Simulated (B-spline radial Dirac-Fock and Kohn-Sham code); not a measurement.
Photoelectron lines of Hs⁵⁺ at 121 eV

System: hassium as Hs⁵⁺, 1s2 2s2 2p6 3s2 3p6 3d10 4s2 4p6 4d10 4f14 5s2 5p6 5d10 5f14 6s2 6p6 6d3 (predicted ground configuration).

Level of theory: Dirac-Hartree-Slater photoionisation with all multipoles and Dirac-Fock thresholds; a radial finite-basis atomic code. The asymmetry parameter β is from the dipole term alone. Kinetic energies are from the vacuum level. Open shells are spread statistically over j, without multiplet splitting.

The last column is dσ/dΩ = σ/(4π) · [1 − (β/2) P₂(cos θ)] at θ = 0° from the beam of unpolarised light.

| subshell | electrons | binding (eV) | kinetic (eV) | σ (kb) | β | dσ/dΩ (kb/sr) |
| --- | --- | --- | --- | --- | --- | --- |
| 5f5/2 | 6 | 111.2 | 9.76 | 11100 | 0.58 | 622 |
| 5f7/2 | 8 | 106.8 | 14.16 | ? | ? | ? |
| 6p3/2 | 4 | 104.4 | 16.56 | 383 | 0.78 | 18.7 |
| 6d3/2 | 1.2 | 63.18 | 57.82 | 105 | 1.65 | 1.46 |
| 6d5/2 | 1.8 | 60.72 | 60.28 | 120 | 1.98 | ≈ 0 |

Task: What are σ and β for 5f7/2?

Result: σ = 16300 kb, the largest of all subshells and 58 % of the total, and β = 0.44, which gives dσ/dΩ = 1010 kb/sr.

At such low photon energies correlation between channels can change these cross sections by tens of per cent.

Run: 7.2 s of CPU time on 1 thread of Intel(R) Xeon(R) 6975P-C (shared host), peak memory 0.48 GiB.

Values without a named source are computed, but for edge energies of neutral atoms, which are taken from tables.
